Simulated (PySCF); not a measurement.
## At(CH3)2H3 at several levels of theory

Computed with PySCF 2.14.0 (density fitting, no spin-orbit coupling) at the geometry relaxed with TPSS:

```xyz
12
At(CH3)2H3 (singlet)
At    0.2059   -0.3600    0.0000
C     0.0282   -0.0493    2.4344
H    -1.0454   -0.0108    2.6793
H     0.5190   -0.9075    2.9241
H     0.5394    0.8956    2.6793
C     0.0282   -0.0493   -2.4344
H    -1.0454   -0.0108   -2.6793
H     0.5394    0.8956   -2.6793
H     0.5190   -0.9075   -2.9241
H     1.7791    0.8184    0.0000
H    -0.6700    1.1715    0.0000
H    -1.6076   -1.1184    0.0000
```

```csv
level,basis,state,HOMO (eV),gap (eV),charge on At1 (e),dipole about the centre of mass (D),largest force component (eV/Å)
TPSS,"At def2-SVP with ECP60, C def2-SVP, H def2-SVP",singlet,-4.74,2.22,0.71,0.69,0.03
revPBE,the same,singlet,-4.64,2.08,0.70,0.66,0.16
PBE0,the same,singlet,-5.54,3.66,0.72,0.61,0.36
CAM-B3LYP,the same,singlet,-6.58,5.64,0.81,0.69,0.47
TPSS,"At def2-TZVP with ECP60, C def2-TZVP, H def2-TZVP",singlet,-4.83,2.20,0.67,0.78,0.31
```

Charges are Mulliken's, which hang on the basis. The relaxation used the grid (50, 194), these runs (75, 302) or, all-electron (x2c bases, spin-free X2C Hamiltonian), (99, 590).

Question: What does M06-L with At def2-SVP with ECP60, C def2-SVP, H def2-SVP give here?

Answer: state singlet, HOMO (eV) -4.87, gap (eV) 2.56, charge on At1 (e) 0.87, dipole about the centre of mass (D) 0.81, largest force component (eV/Å) 0.24. Time: 8.6 s on 2 threads of Intel(R) Xeon(R) 6975P-C (Granite Rapids), with other jobs on the host, from an already converged density.

In the first row's basis the gap widens with exact exchange: 2.1 to 2.6 eV for revPBE, TPSS, M06-L (none); 3.7 eV for PBE0 (a fixed share); 5.6 eV for CAM-B3LYP (rising or full at long range).

No frequency check is given that shows the relaxed geometry to be a minimum.
